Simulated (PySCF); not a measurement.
CH3FSn, singlet, at a GFN2-xTB geometry (such geometries of metal compounds can be far from the true shape) (all electrons, no relativity); CASSCF(6,8)/STO-3G (PySCF).

Starting point, a job that works:

Input for PySCF:
```python
from pyscf import gto, scf, mcscf
import numpy

mol = gto.Mole()
mol.atom = '''
    Sn    0.00308051   -0.06999553    0.39894181
    F    -0.51616396   -1.35906979   -1.12469428
    C     0.47150586    1.65299782   -1.00287197
    H     0.52911049    2.63157791   -0.51923793
    H    -0.29360930    1.70487742   -1.78182082
    H     1.42691372    1.47696210   -1.50655149
'''
mol.basis = 'sto-3g'
mol.verbose = 4
mol.build()

mf = scf.RHF(mol)
mf.kernel()
mc = mcscf.CASSCF(mf, 8, 6)
mc.fix_spin_(ss=0.0)
mc.kernel()
occ = numpy.linalg.eigvalsh(mc.fcisolver.make_rdm1(mc.ci, mc.ncas, mc.nelecas))[::-1]
ss = mc.fcisolver.spin_square(mc.ci, mc.ncas, mc.nelecas)[0]
print('natural occupations', occ.round(4), ' <S^2>', round(ss, 4))
```

It converges to -6100.50568 Eh.

Edit:
```diff
 mf.kernel()
-mc = mcscf.CASSCF(mf, 8, 6)
+mc = mcscf.CASSCF(mf, 41, 6)
 mc.fix_spin_(ss=0.0)
```

Problem. What happens when this is run?

Solution. The active space reaches past the basis. The run stops with an error: `AssertionError`.

Edit:
```diff
 mf.kernel()
-mc = mcscf.CASSCF(mf, 8, 6)
+mc = mcscf.CASSCF(mf, 8, 7)
 mc.fix_spin_(ss=0.0)
```

Problem. What does the program do after this edit?

Solution. The active electrons leave an odd number for the core. The run stops with an error: `AssertionError`.
